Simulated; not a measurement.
`FC[SiH]1C[SiH2]1` + H₂ → `C1[SiH2][SiH2]1` + `CF` at 700 K and 1 bar (hydrogenolysis of the Si–C bond).

Program: an electronic-structure code. Geometries: PBE0-D4/def2-TZVP. ΔE: electronic, gas phase. CBS: MP2 limit from def2 TZ/QZ plus the TZ coupled-cluster correction, frozen cores. This one scheme is used for every species. Each species was taken in one conformer, which may not be the lowest. Close contacts that the SMILES don't draw, and that count in the energies: H···Si 1.63 Å in `FC[SiH]1C[SiH2]1`.

```csv
species,CCSD(T)/CBS energy (Eh),H − E (kJ/mol),S (J/(mol·K))
`FC[SiH]1C[SiH2]1`,-758.20211,300.9,485.4
H₂,-1.17544,46.8,155.3
`C1[SiH2][SiH2]1`,-619.77066,219.6,389.5
`CF`,-139.63461,133.6,263.9
```

H − E and S are ideal-gas, rigid-rotor, harmonic terms from PBE0-D4/def2-TZVP, for one conformer and one mirror image of each species. For small species the MP2-based limit differs from directly extrapolated CCSD(T) by up to some mEh (0.8 for H₂); such offsets cancel only in part. 1 Eh = 2625.50 kJ/mol, R = 8.31446 J/(mol·K).

By hand: ΔE, ΔH, ΔS and ΔG.

ΔE = (-619.77066) + (-139.63461) − (-758.20211) − (-1.17544) = -0.02772 Eh = -72.8 kJ/mol. Δ(H − E) = 219.6 + 133.6 − 300.9 − 46.8 = 5.5, so ΔH = -67.3 kJ/mol. ΔS = 389.5 + 263.9 − 485.4 − 155.3 = 12.7 J/(mol·K). ΔG = -67.3 − 700 × (12.7)/1000 = -76.2 kJ/mol.

By hand: the equilibrium constant, and the temperature at which ΔG would vanish if ΔH and ΔS stayed fixed.

log₁₀ K = −ΔG/(RT ln 10) = 5.7. ΔH and −TΔS have one sign here, so there is no such temperature.

The number of gas molecules stays the same, so ΔS is small and ΔH decides. A doubt of 5 kJ/mol in ΔE shifts log₁₀ K by 0.4 here. Other conformers and mirror images would add mixing entropy, several J/(mol·K) or more a flexible species. Modes under 60 cm⁻¹, often nearly free rotors, make the harmonic entropy too high. These are equilibria of isolated gas molecules and say nothing of rates. Largest T1 diagnostic: 0.014 (customary marks: 0.02 for closed shells, 0.045 for open ones).

ΔS is within the doubt of such terms, so its sign, and with it that verdict, could turn.

Wall times of runs on species here (2 to 12 atoms): PBE0-D4/def2-TZVP relaxation (4 runs), 0.15 to 42 s each; PBE0-D4/def2-TZVP vibrational analysis (4 runs), 0.15 s to 3 min each. They ran on 2 to 4 threads of AMD EPYC 7B13 or Arm Neoverse V2 (where recorded). Some hosts were shared, and the program was a development build.
